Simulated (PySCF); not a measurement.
# Electron correlation in Bk²⁺ (berkelium, charge +2)

[Rn] 5f8 7p1, one real determinant (an excited configuration). All numbers are calculated (PySCF 2.14, the spin-free X2C one-electron Hamiltonian (Gaussian nucleus), in cc-pVDZ-X2C). Frozen: [Xe] 4f14 5d10; 17 electrons correlated.

| level | correlation energy (mhartree) |
| --- | --- |
| CCSD | -470.06 |
| (T) | -11.78 |
| CCSD(T) | -481.84 |

Diagnostics: T1 = 0.0091, D1 = 0.0401, largest double amplitude 0.033.

The real determinant used has ⟨L²⟩ near 14 against 20 for a pure G term, so it mixes terms. Spin-orbit coupling, absent here, splits the open shell strongly.

Cost of the coupled-cluster step: about 40 core-seconds, for 17 correlated electrons.

The reference is one real determinant that mixes LS terms of this configuration.
